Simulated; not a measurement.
Input:

Input:
```yaml
crystal:
  periodic: [false, false, false]
  atoms:
    - {symbol: C, position_ang: [1.83991865, -0.60528290, -0.81536559]}
    - {symbol: C, position_ang: [1.27107340, 0.71643951, -0.25829613]}
    - {symbol: C, position_ang: [-0.03214640, 0.59357997, 0.45630154]}
    - {symbol: C, position_ang: [-1.35667357, 0.54391330, -0.22009882]}
    - {symbol: C, position_ang: [-1.80965526, -0.86339363, -0.65766575]}
    - {symbol: O, position_ang: [-0.02853274, -0.07133153, 1.66842214]}
    - {symbol: H, position_ang: [1.19590257, -1.01192622, -1.59534603]}
    - {symbol: H, position_ang: [1.92274341, -1.35692030, -0.02831307]}
    - {symbol: H, position_ang: [2.83329933, -0.45119614, -1.24238260]}
    - {symbol: H, position_ang: [1.15619695, 1.43298907, -1.07496620]}
    - {symbol: H, position_ang: [2.01476005, 1.15233674, 0.42326565]}
    - {symbol: H, position_ang: [-2.11243887, 0.94987721, 0.46106851]}
    - {symbol: H, position_ang: [-1.32708666, 1.20576041, -1.08897843]}
    - {symbol: H, position_ang: [-1.81736261, -1.54235344, 0.19531066]}
    - {symbol: H, position_ang: [-2.81734924, -0.83056164, -1.07737124]}
    - {symbol: H, position_ang: [-1.14306151, -1.27925157, -1.41445964]}
    - {symbol: H, position_ang: [0.84755779, -0.00963959, 2.06554366]}
basis:
  gaussian:
    orbitals: cc-pVTZ
magnetization: {spin_polarized: true, initial_magnetization: 1}
correlation: {method: ccsd_t, electrons: outside_noble_gas}
```

Task: Predict the final energy.

Result: -271.85884 Eh (CCSD(T)/cc-pVTZ). The basis has 334 functions.

It need not be the lowest isomer of its formula.
